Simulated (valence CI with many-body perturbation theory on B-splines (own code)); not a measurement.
**Cf⁹³⁺: what each term of the Hamiltonian does**

Calculated by relativistic CI+MBPT: three valence electrons over a frozen Dirac-Fock core [He], radial functions for each j: 11 s, 11 p, 9 d, 7 f, 5 g, 2 h, 1 i, with the one-electron correlation potential Σ1, the two-electron term Σ2, the three-electron term Σ3, Breit, model QED; selected CI, second order for the rest (own B-spline code, finite nucleus).

No measured spectrum was set against this ion. As an estimate, large intervals hold to a few tenths of a per cent, small ones and those within an open d or f shell to about a per cent.

Each rung adds one term. CI alone is the Dirac-Coulomb CI over the frozen core; QED comes last and gives the full result, which names the levels. Energies are above (2s^2 2p1/2) J=1/2 on the same rung, in Ry.

Levels are named by their leading jj configuration (3d3/2^4 stands for four electrons in 3d with j = 3/2), which in mixed levels can hold well under half, so a name can repeat and another be missing. Letters in brackets count levels of one name in rising energy.

```csv
Level,CI alone,Σ1,Σ2,Σ3,Breit,QED,Full
(2s 2p1/2^2) J=1/2,32.9,-0.05,-0.03,0.00,+4.31,-3.73,33.5
(2s^2 2p3/2) J=3/2,416.6,+0.04,0.00,0.00,-4.90,+0.06,411.8
(2s 2p1/2 2p3/2) J=3/2 [a],440.2,0.00,-0.01,0.00,-1.16,-3.61,435.4
(2s 2p1/2 2p3/2) J=5/2,445.4,0.00,-0.02,-0.01,-3.27,-3.61,438.5
(2s 2p1/2 2p3/2) J=3/2 [b],452.8,0.00,-0.03,-0.01,-2.07,-3.62,447.1
(2s 2p1/2 2p3/2) J=1/2,452.0,0.00,-0.04,-0.01,-1.08,-3.62,447.3
(2p1/2^2 2p3/2) J=3/2,485.9,-0.05,-0.06,-0.01,+2.57,-7.28,481.1
(2s 2p3/2^2) J=5/2,859.4,+0.04,-0.01,-0.01,-7.23,-3.50,848.7
(2s 2p3/2^2) J=1/2,869.5,+0.04,-0.02,-0.01,-5.21,-3.51,860.8
(2s 2p3/2^2) J=3/2,870.7,+0.04,-0.03,-0.01,-6.34,-3.51,860.9
(2p1/2 2p3/2^2) J=3/2,897.1,-0.01,-0.04,-0.01,-2.66,-7.25,887.1
(2p1/2 2p3/2^2) J=5/2,900.2,-0.01,-0.04,-0.01,-4.49,-7.25,888.4
(2p1/2 2p3/2^2) J=1/2,904.6,-0.01,-0.04,-0.01,-2.09,-7.25,895.2
(2p3/2^3) J=3/2,1318.8,+0.03,-0.03,-0.01,-7.46,-7.15,1304.1
(2s^2 3s) J=1/2,1568.5,+0.06,-0.01,-0.01,-5.94,+0.54,1563.2
(2s^2 3p1/2) J=1/2,1579.1,+0.05,-0.01,-0.01,-4.89,-0.60,1573.6
(2s 2p1/2 3s) J=1/2 [a],1590.9,+0.01,-0.01,-0.01,-2.37,-3.10,1585.4
(2s 2p1/2 3s) J=3/2,1594.6,+0.01,-0.02,-0.01,-3.54,-3.12,1587.9
(2s 2p1/2 3s) J=1/2 [b],1598.0,+0.01,-0.01,-0.01,-2.95,-3.12,1591.9
(2s 2p1/2 3p1/2) J=1/2 [a],1599.7,0.00,-0.01,-0.01,-1.33,-4.24,1594.1
(2s 2p1/2 3p1/2) J=3/2,1603.5,0.00,-0.02,-0.01,-2.71,-4.23,1596.5
(2s 2p1/2 3p1/2) J=1/2 [b],1608.6,0.00,-0.03,-0.01,-1.66,-4.22,1602.7
(2p1/2^2 3s) J=1/2,1629.4,-0.03,-0.04,-0.01,+1.76,-6.79,1624.3
(2p1/2^2 3p1/2) J=1/2,1637.4,-0.04,-0.05,-0.01,+2.72,-7.88,1632.1
(2s^2 3p3/2) J=3/2,1702.0,+0.06,-0.01,-0.01,-6.31,-0.49,1695.3
(2s^2 3d3/2) J=3/2,1708.4,+0.06,-0.01,-0.01,-6.71,-0.70,1701.0
(2s 2p1/2 3p3/2) J=3/2 [a],1724.2,+0.01,-0.01,-0.01,-2.62,-4.17,1717.4
(2s 2p1/2 3p3/2) J=5/2,1728.2,+0.01,-0.02,-0.01,-4.00,-4.12,1720.1
(2s 2p1/2 3p3/2) J=3/2 [b],1728.6,+0.01,-0.02,-0.01,-3.67,-4.16,1720.8
(2s 2p1/2 3p3/2) J=1/2,1728.8,+0.01,-0.02,-0.01,-3.48,-4.17,1721.1
(2s 2p1/2 3d3/2) J=3/2 [a],1729.3,+0.02,-0.01,-0.01,-2.73,-4.37,1722.2
```

The middle columns are the shifts that each term adds.

**Question.** How does the ionisation energy move along the ladder, and which term matters most?

**Answer.** CI alone 37210, + Σ1 37211, + Σ2 37211, + Σ3 37211, + Breit 37116, + QED 37107 eV. The largest step is Breit, -95 eV. NIST lists 37100 ± 400 eV (theoretical).

Timing: the calculation behind this took 2.3 min of wall time on one thread of Arm Neoverse V1. The host was shared with other jobs, which can slow a run.
